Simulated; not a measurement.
Values are calculated unless marked as measured or tabulated.
Correlation energies from several functionals, in hartree. Species: Cd [Kr] 4d10 5s2; Yb2+ [Xe] 4f14; Ti4+ [Ar]. Code: a radial shooting solver on a logarithmic mesh with Libxc functionals. Model: non-relativistic Kohn-Sham, exchange-only B88, spin-polarised, spherical densities, point nucleus. Every spin shell is full or empty, so the densities are truly spherical. Functionals are evaluated on that one density, not self-consistently.

| functional | Cd | Yb2+ | Ti4+ |
|---|---|---|---|
| PW92 | -4.5488 | -7.0453 | -1.5854 |
| VWN5 | -4.5686 | -7.0750 | -1.5929 |
| PZ | -4.5470 | -7.0486 | -1.5824 |
| Wigner | -2.5592 | -3.6929 | -0.95736 |
| PBEsol | -2.8682 | -4.5925 | -0.88755 |
| LYP | -2.4236 | -3.6912 | -0.81474 |
| P86 | -2.8727 | -4.6046 | -0.87711 |
| AM05 | -4.2329 | -6.6204 | -1.4450 |
| OP (B88) | -2.3486 | -3.6181 | -0.79804 |
| B95 | -3.0753 | -5.0813 | -0.92992 |
| Tao-Mo | -2.4447 | -3.9964 | -0.71104 |

Timing: 3 timed runs behind this needed 0.13 to 0.33 s of wall time each, on one thread (processor not recorded).
